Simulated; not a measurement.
A set of 12 reactions (group exchange), with CCSD(T)/CBS values in kJ/mol:

| reaction | ΔE |
| --- | --- |
| `[AlH2][SeH]` + `B1O[SiH2]1` → `[SeH][SiH]1BO1` + `[AlH3]` | 61.9 |
| `CC(=O)[SeH]` + `C/N=C\[SiH3]` → `C/N=C(\C)[SiH3]` + `O=C[SeH]` | 15.7 |
| `CB(Cl)[SeH]` + `N[SiH2][SiH3]` → `N[SiH2][SiH2][SeH]` + `CBCl` | 6.7 |
| `CBNBN` + `[SiH3][SeH]` → `NB[SiH2][SeH]` + `CBN` | 86.9 |
| `C=[CH][SnH2][Br]` + `CCI` → `C=[CH][SnH2][CH3]` + `BrCI` | 162.9 |
| `[Br][SnH3]` + `[CH3][AlH][CH3]` → `[CH3][Al]([CH3])[SnH3]` + HBr | 55.0 |
| `O=CB(F)[SiH3]` + `[Cl][GeH3]` → `O=[CH][GeH2][Cl]` + `FB[SiH3]` | 17.4 |
| `CCCC(CC)CC` + `CB(Cl)Cl` → `CCB(Cl)Cl` + `CCCC(C)CC` | 3.2 |
| `C=CO[Si](O)(O)O` + `C[SiH2]O[SiH3]` → `C=C[SiH](C)O[SiH3]` + `O[Si](O)(O)O` | -79.4 |
| `FCC(F)(CF)CF` + `FC(F)F` → `FCC(F)(F)F` + `FCC(F)CF` | 6.8 |
| `[CH3][AlH][CH2][GeH3]` + CH₄ → `[CH3][GeH3]` + `[CH3][AlH][CH3]` | 18.2 |
| `C[Se][SiH2]S` + `[OH][GeH3]` → `C[Se][GeH2][OH]` + `[SiH3]S` | 1.2 |

Isolated molecules relaxed with PBE0-D4/def2-TZVP; ΔE leaves out vibrations. CCSD(T)/CBS adds triple-zeta CCSD(T) − MP2 to the extrapolated MP2 energy (def2 sets, frozen cores). This one scheme is used for every species. Double bonds are as drawn, so ΔE can hold a change between cis and trans. DFT in def2-TZVPP. B3LYP here is the variant with VWN-RPA as its local correlation; programs differ in this. def2 core potentials past Kr. For Br, Ge, I, Se, Sn outer-core shells are correlated without core-valence functions, which leaves a few kJ/mol of doubt a bond. Scalar relativity is left out up to krypton. Each species was taken in one conformer, which may not be the lowest.

Q: Give the mean, mean absolute and largest difference (level minus CCSD(T)/CBS, kJ/mol) for: PBE-D4, r2SCAN-D4, PBE0-D4, B3LYP-D4, ωB97X-V, B2PLYP, r2SCAN, PBE0, MP2/def2-TZVPP, SCS-MP2/def2-TZVPP, CCSD/def2-TZVPP, HF/def2-QZVPP, HF/CBS(def2), CCSD/CBS(def2). (Best estimate.)

A: the program gave:
| level | mean | mean absolute | largest |
| --- | --- | --- | --- |
| PBE-D4 | -2.9 | 5.3 | -13.7 |
| r2SCAN-D4 | 0.2 | 2.5 | 9.7 |
| PBE0-D4 | -1.0 | 3.0 | 8.5 |
| B3LYP-D4 | -0.3 | 2.7 | 12.1 |
| ωB97X-V | 0.6 | 2.7 | 11.2 |
| B2PLYP | -0.1 | 3.0 | 8.7 |
| r2SCAN | 0.1 | 3.2 | 10.2 |
| PBE0 | -1.2 | 3.6 | 9.9 |
| MP2/def2-TZVPP | -0.3 | 2.7 | -7.4 |
| SCS-MP2/def2-TZVPP | 0.1 | 2.7 | -6.8 |
| CCSD/def2-TZVPP | -0.1 | 2.0 | -4.5 |
| HF/def2-QZVPP | 5.3 | 11.8 | 29.6 |
| HF/CBS(def2) | 5.4 | 11.9 | 29.8 |
| CCSD/CBS(def2) | 0.5 | 1.6 | 3.9 |

The largest T1 diagnostic in the set is 0.017, for `B1O[SiH2]1` (customary mark 0.02).

CCSD(T)/CBS is a level of theory with its own doubt, and the functionals carry their triple-zeta basis error, so these figures describe this set and don't rank the functionals.

Wall-clock times of runs on species here (2 to 26 atoms): PBE-D4/def2-TZVPP single point (47 runs), 0.3 to 16 s each on 2 to 6 threads, plus one NVIDIA H100 GPU for 5 of the runs; r2SCAN-D4/def2-TZVPP single point (47 runs), 0.6 to 12 s each on 2 to 6 threads, plus one NVIDIA H100 GPU for 5 of the runs; CCSD(T)/def2-QZVPP single point (9 runs), 4.8 to 44 s each on 2 to 4 threads, plus one NVIDIA H100 GPU for 4 of the runs; PBE0-D4/def2-TZVP vibrational analysis (36 runs), 1.7 s to 7.6 min each on 2 to 4 threads, plus one NVIDIA H100 GPU for 2 of the runs. They ran on various AMD EPYC, Arm Neoverse and Intel Xeon processors (where recorded). Some hosts and some GPUs were shared, and the program was a development build.
